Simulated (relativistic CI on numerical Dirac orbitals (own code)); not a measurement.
## Line list: Electric-dipole lines, Db II

These numbers are calculated, not measured: Dirac-Coulomb-Breit CI, orbitals from a KLI potential per configuration, model QED, valence Slater integrals scaled by 0.85, P86 correlation energy added to each configuration (own radial code, finite nucleus).

CI space (outside the closed core [Rn] 5f14): 6d2 7s2, 6d3 7s, 6d4, 6d2 7s 7p, 6d 7s2 7p, 6d3 7p, 6d2 7s 7d, 6d 7s2 6f, 6d2 7s 7f, 6d 7s2 8s, 6d 7s2 8p, 6d3 7d, 6d2 7s 8s, 6d 7s2 7d, 6d 7s2 9s, 6d 7s2 8d, 6d 7s2 9p, 6d 7s2 5g, 6d3 6f, 6d3 8s, 6d 7s2 7f, 6d2 7s 8p, 6d 7s2 10s, 6d2 7p 8s, 6d 7s2 9d, 7s2 7p 7d, 6d 7s2 10p, 7s2 7p2, 7s 7p3, 7s 7p2 7d, 7s 7p2 7f, 6d2 7p2, 6d 7p3, 6d 6f 7p2, 6d 7s 7p2, 6d 7p2 7d, 7s 6f 7p2, 6d 7p2 7f, 6d2 7d2, 6d 7p 7d2, 6d 6f 7d2, 7s2 7d2, 7s 7p 7d2, 7s 7d3, 7s 7d2 7f, 7s2 7d 8s, 7s 7p 7d 8s, 7s 7d2 8s, 7s 7d 7f 8s, 6d 7s 6f 7p, 6d 6f 7p 7d, 7s 6f2 7p, 6d 6f 7p 7f, 6d2 6f2, 6d 6f2 7p, 6d 6f3, 7s2 6f2, 7s 6f2 7d, 7s 6f2 7f. Double excitations out of closed p, d and f shells are left out; levels of such configurations are missing from the list, as are those of other unlisted configurations, and high levels can miss mixing partners. These lack a partner that the ground configuration has and come out too high: 6d 7s2 8s, 6d 7s2 8p, 6d 7s2 9s, 6d 7s2 8d, 6d 7s2 9p.

```tsv
λ vac (Å)	Lower	Upper	A (s⁻¹)	log gf	S velocity/length
1420.9	6d 7s2 7p 3F°_2 [13]	6d 7s 7p2 3G_3 [303]	9.18e+08	0.29	0.86
1475.5	6d 7s2 7p 3F°_2 [13]	6d2 7p2 3D_1 [272]	1.98e+09	0.29	0.76
1594.0	6d2 7s2 3F_3 [3]	6d2 7s 7p 3G°_4 [167]	3.48e+08	0.08	1.01
1606.3	6d2 7s2 3F_2 [1]	6d2 7s 7p 3G°_3 [133]	2.97e+08	-0.09	0.99
1623.7	6d2 7s2 3F_3 [3]	6d3 7p 5F°_2 [157]	7.30e+08	0.16	0.74
1629.9	6d2 7s2 3F_4 [7]	6d2 7s 7p 3G°_5 [182]	7.38e+08	0.51	0.95
1636.5	6d2 7s2 3F_2 [1]	6d2 7s 7p 3F°_2 [130]	3.86e+08	-0.11	0.79
1707.4	6d2 7s2 3F_3 [3]	6d2 7s 7p 3F°_3 [144]	3.66e+08	0.05	0.85
1720.1	6d2 7s2 3F_3 [3]	6d2 7s 7p 3G°_4 [143]	5.87e+08	0.37	0.90
1739.1	6d2 7s2 3F_2 [1]	6d2 7s 7p 3F°_2 [113]	7.18e+08	0.21	0.82
1770.6	6d3 7s 5F_4 [12]	6d3 7p 5G°_5 [199]	5.44e+08	0.45	0.94
1788.6	6d3 7s 5F_5 [14]	6d3 7p 5G°_6 [206]	5.49e+08	0.53	0.97
1793.4	6d2 7s2 1G_4 [11]	6d2 7s 7p 3G°_5 [186]	3.27e+08	0.24	0.98
1825.5	6d2 7s2 1G_4 [11]	6d2 7s 7p 3F°_4 [179]	4.44e+08	0.30	0.79
1827.5	6d3 7s 3H_5 [26]	6d3 7p 3H°_6 [251]	5.56e+08	0.56	1.13
1858.3	6d3 7s 3H_6 [33]	6d3 7p 3I°_7 [279]	6.81e+08	0.72	1.15
1863.2	6d2 7s2 3F_2 [1]	6d2 7s 7p 3G°_3 [98]	4.06e+08	0.17	1.02
1893.2	6d2 7s2 3F_3 [3]	6d2 7s 7p 3D°_2 [120]	4.39e+08	0.07	0.71
1915.9	6d2 7s2 3F_4 [7]	6d3 7p 5G°_4 [136]	4.61e+08	0.36	0.78
1958.5	6d2 7s2 1G_4 [11]	6d3 7p 5G°_5 [160]	3.27e+08	0.32	1.02
```

Terms are leading LS components. Brackets give the number of a level in order of energy, since labels repeat. The list gives strong lines, with weight on those to low levels, among the lowest 400 of 9109 levels, so that lines to higher ones, which can be the strongest, are missing, and without lines across small gaps between configurations, and without 11 lines that miss the measured interval by over 3.5 %, start from a term whose rates miss tabulated ones by over 60 %, have gauges far apart or, lacking measured levels, span too small a gap for the errors found; lines with a level outside our table were not tested and can miss by more. Levels whose partners in the same complex of configurations lie outside the list can be far off, and so can their lines. Rates are taken at the computed energies, electric ones in the length gauge. A velocity-to-length ratio far from 1 marks an uncertain rate.

Correlation outside the listed configurations is missing or only estimated: errors of thousands of cm⁻¹ between configurations and terms are usual at this charge. Rates and lifetimes follow the computed energies and can be off by large factors. The fine structure of a lone outer electron comes out too small, for d and f at times inverted, and misplaced configurations move strength between like terms.

LS names give the leading component of a level, which can be under half, so a name can repeat, a term be missing and a line seem to break the LS rules.

The run behind this needed 19 s (wall time) on one thread of Intel Xeon 6975P-C (Granite Rapids). The host was shared with other jobs.
